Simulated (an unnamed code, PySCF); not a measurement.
This PySCF input computes a SVWN5/def2-TZVPD energy:

```python
from pyscf import gto, scf, dft

mol = gto.M(
    atom='''
    C     1.38541386   -1.50387745   -0.21269662
    Si   -0.02328002   -0.32851365    0.06006005
    C    -1.57195967   -1.12854482    0.69396553
    Cl    0.57518609    1.11901126    1.41291735
    Cl   -0.45215328    0.61715370   -1.73032927
    H     1.10598240   -2.26523358   -0.94361499
    H     2.26307064   -0.97434718   -0.58409609
    H     1.65083758   -1.99907062    0.72342342
    H    -2.35958930   -0.38766610    0.83310426
    H    -1.92575953   -1.88046255   -0.01415321
    H    -1.38090436   -1.61429959    1.65288520
    ''',
    basis='def2-tzvpd',
    charge=0,
    spin=0,
    verbose=4,
)

mf = dft.RKS(mol, xc='svwn').density_fit(auxbasis='def2-universal-jkfit')
mf.grids.level = 3
mf.conv_tol = 1e-9
mf.max_cycle = 100
mf.max_memory = 1500
mf.kernel()
if not mf.converged:
    mf = mf.newton()
    mf.kernel(mf.make_rdm1())
mf.analyze()
```

Problem. Write an input for the same energy in the unnamed code and say what it gives.

Solution. 
Unnamed-code input:
```yaml
crystal:
  periodic: [false, false, false]
  atoms:
    - {symbol: C, position_ang: [1.38541386, -1.50387745, -0.21269662]}
    - {symbol: Si, position_ang: [-0.02328002, -0.32851365, 0.06006005]}
    - {symbol: C, position_ang: [-1.57195967, -1.12854482, 0.69396553]}
    - {symbol: Cl, position_ang: [0.57518609, 1.11901126, 1.41291735]}
    - {symbol: Cl, position_ang: [-0.45215328, 0.61715370, -1.73032927]}
    - {symbol: H, position_ang: [1.10598240, -2.26523358, -0.94361499]}
    - {symbol: H, position_ang: [2.26307064, -0.97434718, -0.58409609]}
    - {symbol: H, position_ang: [1.65083758, -1.99907062, 0.72342342]}
    - {symbol: H, position_ang: [-2.35958930, -0.38766610, 0.83310426]}
    - {symbol: H, position_ang: [-1.92575953, -1.88046255, -0.01415321]}
    - {symbol: H, position_ang: [-1.38090436, -1.61429959, 1.65288520]}
basis:
  gaussian:
    orbitals: def2-TZVPD
hamiltonian:
  xc: {name: SVWN5}
output: {forces: true}
```
It gives -1285.04867 Eh, and PySCF -1285.04878 Eh, a difference of 0.11 mEh, from the treatment of integrals and grids.
